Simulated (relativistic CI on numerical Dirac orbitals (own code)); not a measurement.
## Sg27+: computed level list

Computed by Dirac-Coulomb-Breit CI, separate exchange-only KLI orbitals for each configuration, a model potential for QED, unscaled Slater integrals (own radial code, finite nucleus).

Configurations in the expansion (outside the closed core [Kr] 4d10 4f14): 5s²5p⁶5d¹⁰5f, 5s²5p⁶5d¹⁰6s, 5s²5p⁶5d¹⁰6p, 5s²5p⁶5d¹⁰5g, 5s²5p⁶5d⁹5f², 5s²5p⁶5d¹⁰6d, 5s²5p⁶5d⁹5f6s, 5s²5p⁶5d⁹5f5g, 5s²5p⁵5d¹⁰5f², 5s²5p⁶5d¹⁰7s, 5s²5p⁶5d¹⁰6f, 5s²5p⁶5d⁹5f6p, 5s²5p⁶5d¹⁰7p, 5s²5p⁶5d¹⁰6g, 5s²5p⁶5d¹⁰7d, 5s²5p⁵5d¹⁰5f5g, 5s5p⁶5d¹⁰5f², 5s²5p⁶5d¹⁰8s, 5s²5p⁵5d¹⁰5f6s. Double excitations out of closed p, d and f shells are left out; levels of such configurations are missing from the list, as are those of other unlisted configurations, and high levels can miss mixing partners.

The lowest level is 5s²5p⁶5d¹⁰5f ²F°5/2, with 100 % of that term; Hund's rules for 5s²5p⁶5d¹⁰5f give ²F° with J = 5/2, in agreement.

| No. | Configuration | Term | J | E (cm⁻¹) | % | Lifetime (s) |
| --- | --- | --- | --- | --- | --- | --- |
| 1 | 5s²5p⁶5d¹⁰5f | ²F° | 5/2 | 0 | 100 |  |
| 2 | 5s²5p⁶5d¹⁰6s | ²S | 1/2 | 46251 | 99 |  |
| 3 | 5s²5p⁶5d¹⁰5f | ²F° | 7/2 | 46447 | 100 | 8.66e-04 |
| 4 | 5s²5p⁶5d¹⁰6p | ²P° | 1/2 | 400059 | 99 | 6.91e-11 |
| 5 | 5s²5p⁶5d¹⁰6p | ²P° | 3/2 | 869678 | 99 | 5.82e-12 |
| 6 | 5d⁹5f²(3H) | ⁴F | 3/2 | 1369236 | 89 | 3.05e-09 |
| 7 | 5d⁹5f²(3H) | ⁴F | 5/2 | 1369669 | 45 | 1.36e-08 |
| 8 | 5d⁹5f²(3H) | ⁴G | 7/2 | 1383128 | 36 | 2.53e-09 |
| 9 | 5s²5p⁶5d¹⁰6d | ²D | 3/2 | 1388358 | 99 | 1.47e-12 |
| 10 | 5d⁹5f²(3H) | ²K | 13/2 | 1397446 | 43 | 9.87e+01 |
| 11 | 5d⁹5f²(3H) | ⁴H | 9/2 | 1400741 | 30 | 3.17e-10 |
| 12 | 5d⁹5f²(3H) | ⁴G | 5/2 | 1402259 | 25 | 2.66e-09 |
| 13 | 5d⁹5f²(3H) | ⁴F | 7/2 | 1407214 | 31 | 5.71e-10 |
| 14 | 5d⁹5f²(3H) | ⁴I | 11/2 | 1411982 | 33 | 8.13e-03 |
| 15 | 5d⁹5f²(3F) | ⁴D | 3/2 | 1415568 | 43 | 4.75e-10 |
| 16 | 5s²5p⁶5d⁹5f6s | ⁴P° | 1/2 | 1417061 | 90 | 1.61e-08 |
| 17 | 5d⁹5f²(3H) | ⁴G | 7/2 | 1419807 | 40 | 3.39e-09 |
| 18 | 5d⁹5f²(3F) | ⁴F | 9/2 | 1419881 | 40 | 2.00e-10 |
| 19 | 5s²5p⁶5d¹⁰5g | ²G | 7/2 | 1423980 | 37 | 4.18e-10 |
| 20 | 5d⁹5f²(3F) | ⁴P | 1/2 | 1426368 | 56 | 4.45e-08 |
| 21 | 5d⁹5f²(3H) | ²F | 5/2 | 1429770 | 38 | 2.04e-10 |
| 22 | 5d⁹5f²(3H) | ⁴K | 15/2 | 1430265 | 72 | 1.18e-03 |
| 23 | 5d⁹5f²(3H) | ⁴H | 9/2 | 1433718 | 22 | 1.56e-10 |
| 24 | 5s²5p⁶5d⁹5f6s | ⁴P° | 3/2 | 1434456 | 72 | 4.33e-09 |
| 25 | 5d⁹5f²(3F) | ⁴H | 11/2 | 1436569 | 46 | 4.59e-04 |
| 26 | 5d⁹5f²(3F) | ²G | 7/2 | 1437721 | 36 | 2.13e-08 |
| 27 | 5s²5p⁶5d¹⁰5g | ²G | 9/2 | 1441428 | 39 | 5.02e-11 |
| 28 | 5d⁹5f²(3F) | ⁴H | 13/2 | 1442760 | 48 | 2.37e-03 |
| 29 | 5d⁹5f²(3H) | ⁴K | 17/2 | 1445944 | 54 | 1.92e-02 |
| 30 | 5s²5p⁶5d⁹5f6s | ²P° | 1/2 | 1447304 | 73 | 3.78e-08 |
| 31 | 5d⁹5f²(3F) | ²F | 5/2 | 1447731 | 32 | 7.09e-10 |
| 32 | 5d⁹5f²(3F) | ²G | 9/2 | 1452937 | 34 | 5.46e-10 |
| 33 | 5d⁹5f²(3H) | ⁴G | 9/2 | 1457072 | 36 | 1.13e-09 |
| 34 | 5d⁹5f²(1G) | ²D | 3/2 | 1457350 | 66 | 3.50e-09 |
| 35 | 5d⁹5f²(3H) | ⁴I | 13/2 | 1457371 | 44 | 5.01e-04 |
| 36 | 5d⁹5f²(1G) | ²H | 11/2 | 1457975 | 29 | 4.93e-04 |
| 37 | 5d⁹5f²(3F) | ⁴D | 1/2 | 1460720 | 40 | 9.49e-08 |
| 38 | 5s²5p⁶5d⁹5f6s | ⁴D° | 5/2 | 1461120 | 48 | 7.91e-07 |
| 39 | 5d⁹5f²(1G) | ²F | 7/2 | 1461641 | 32 | 2.11e-09 |
| 40 | 5s²5p⁶5d⁹5f6s | ⁴H° | 11/2 | 1461799 | 52 | 3.64e-06 |
| 41 | 5d⁹5f²(3P) | ⁴D | 5/2 | 1464524 | 36 | 1.02e-10 |
| 42 | 5s²5p⁶5d⁹5f6s | ²H° | 9/2 | 1465433 | 51 | 5.60e-08 |
| 43 | 5s²5p⁶5d⁹5f6s | ²D° | 3/2 | 1470972 | 32 | 2.61e-09 |
| 44 | 5s²5p⁶5d¹⁰6d | ²D | 5/2 | 1471048 | 98 | 2.06e-12 |
| 45 | 5d⁹5f²(3F) | ⁴P | 3/2 | 1472660 | 36 | 1.71e-10 |
| 46 | 5d⁹5f²(3F) | ⁴H | 11/2 | 1475693 | 51 | 1.74e-04 |
| 47 | 5s²5p⁶5d⁹5f6s | ⁴F° | 7/2 | 1477015 | 49 | 5.53e-06 |
| 48 | 5d⁹5f²(1I) | ²L | 17/2 | 1478820 | 54 | 6.75e-04 |
| 49 | 5d⁹5f²(1I) | ²G | 9/2 | 1480851 | 38 | 3.02e-10 |
| 50 | 5d⁹5f²(1D) | ²F | 7/2 | 1481624 | 53 | 1.73e-09 |
| 51 | 5d⁹5f²(3H) | ⁴I | 15/2 | 1485036 | 65 | 1.39e-03 |
| 52 | 5s²5p⁶5d⁹5f6s | ⁴G° | 9/2 | 1485818 | 38 | 1.26e-07 |
| 53 | 5d⁹5f²(1G) | ²I | 13/2 | 1486028 | 55 | 5.43e-04 |
| 54 | 5s²5p⁶5d⁹5f6s | ⁴F° | 5/2 | 1486951 | 29 | 4.52e-08 |
| 55 | 5d⁹5f²(3H) | ²G | 7/2 | 1488389 | 30 | 8.94e-09 |
| 56 | 5d⁹5f²(1D) | ²D | 5/2 | 1490876 | 36 | 9.15e-11 |
| 57 | 5s²5p⁶5d⁹5f6s | ⁴H° | 13/2 | 1491043 | 100 | 4.64e-05 |
| 58 | 5s²5p⁶5d⁹5f6s | ²G° | 7/2 | 1491092 | 47 | 4.10e-08 |
| 59 | 5d⁹5f²(1G) | ²H | 11/2 | 1497400 | 54 | 2.81e-05 |
| 60 | 5d⁹5f²(3P) | ⁴F | 9/2 | 1497933 | 38 | 2.42e-10 |
| 61 | 5d⁹5f²(3H) | ²H | 11/2 | 1498563 | 44 | 1.49e-04 |
| 62 | 5d⁹5f²(3P) | ⁴F | 7/2 | 1502451 | 47 | 4.97e-10 |
| 63 | 5d⁹5f²(3F) | ⁴H | 13/2 | 1503892 | 46 | 6.92e-04 |
| 64 | 5s²5p⁶5d⁹5f6s | ²D° | 5/2 | 1505573 | 53 | 8.72e-08 |
| 65 | 5s²5p⁶5d⁹5f² | ²D | 3/2 | 1506424 | 25 | 9.29e-10 |
| 66 | 5s²5p⁶5d⁹5f6s | ²D° | 3/2 | 1508255 | 51 | 5.17e-09 |
| 67 | 5s²5p⁶5d⁹5f6s | ²H° | 11/2 | 1510424 | 81 | 4.64e-08 |
| 68 | 5d⁹5f²(3F) | ²P | 3/2 | 1511195 | 46 | 1.46e-10 |
| 69 | 5d⁹5f²(3H) | ⁴G | 5/2 | 1511892 | 30 | 5.56e-12 |
| 70 | 5d⁹5f²(1D) | ²P | 1/2 | 1512979 | 40 | 4.01e-09 |

Energies count from the lowest computed level; ° marks odd parity; lifetimes are radiative, by E1, M1, E2, M2, E3 decay to levels of this space only; some are left blank where a channel outside the calculation adds to the decay or the decay crosses a small, uncertain gap. Percentages are summed over parent terms; the parents shown are those of the largest component, closed shells are left out there.

The mean weight of the leading LS term, summed over parents, in these 70 levels is 51 %, and that of the leading jj configuration (from the same eigenvectors) 85 %, so jj coupling describes them better and the LS labels are nominal.

At this charge transitions that keep the count of f electrons are usually good to a few per cent. Terms inside the open d or f shell come out 10 to 20 % too wide with unscaled integrals. Levels that differ in their count of f electrons can be misplaced by several ten thousand cm⁻¹, since the correlation energy of f electrons is missing or only estimated; rates across such gaps can be off by orders of magnitude.

LS names give the leading component of a level, which can be under half, so a name can repeat, a term be missing and a line seem to break the LS rules.

Timing: the calculation behind this needed 1.9 s of wall time on one thread of Arm Neoverse V2. The host was shared with other jobs.
